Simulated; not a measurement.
All-electron atom: Es6+ in [Rn] 5f7 (the NIST ground configuration). Calculated with a radial shooting solver on a logarithmic mesh with Libxc functionals: scalar-relativistic Kohn-Sham, BLYP, spin-polarised, spherical densities, finite nucleus; open shells are filled with parallel spins first (spin-orbit coupling, left out, can overturn this in heavy ions); Fermi nuclear charge, rms radius 5.85 fm (estimated from 0.836 A^(1/3) + 0.57 fm).

Radial electron density D(r) = 4 pi r^2 rho(r):

```
   r/bohr * D(r) (the largest magnitude, 199, reaches the edge; | marks zero)
 0.000784 |      *
0.0009054 |       *
 0.001046 |         *
 0.001208 |          *
 0.001395 |            *
 0.001624 |               *
 0.001875 |                 *
 0.002165 |                    *
 0.002501 |                       *
 0.002888 |                          *
 0.003336 |                             *
 0.003852 |                                *
 0.004449 |                                   *
 0.005138 |                                     *
 0.005934 |                                       *
 0.006853 |                                       *
 0.007914 |                                       *
  0.00914 |                                       *
  0.01056 |                                     *
  0.01219 |                                    *
  0.01408 |                                  *
  0.01639 |                                  *
  0.01893 |                                    *
  0.02186 |                                       *
  0.02525 |                                            *
  0.02916 |                                                 *
  0.03367 |                                                     *
  0.03889 |                                                      *
  0.04491 |                                                    *
  0.05186 |                                                *
   0.0599 |                                            *
  0.06917 |                                           *
  0.07989 |                                             *
  0.09226 |                                                  *
   0.1066 |                                                     *
   0.1231 |                                                  *
   0.1421 |                                           *
   0.1654 |                                   *
   0.1911 |                                 *
   0.2207 |                                    *
   0.2548 |                                       *
   0.2943 |                                     *
   0.3399 |                             *
   0.3925 |                    *
   0.4533 |               *
   0.5236 |             *
   0.6046 |             *
   0.6983 |           *
   0.8064 |         *
   0.9314 |      *
    1.076 |     *
    1.242 |   *
    1.435 |  *
     1.67 | *
    1.929 |*
    2.228 *
    2.572 *
    2.971 *
    3.431 *
    3.963 *
    4.576 *
```

D(r) has 4 maxima, at r = 0.00736, 0.0380, 0.107, 0.259 bohr, and minima at 0.0154, 0.0670, 0.187 bohr, inside which lie 1.82, 10.73, 30.18 electrons.

The calculation behind this took 0.42 s on one thread (processor not recorded).
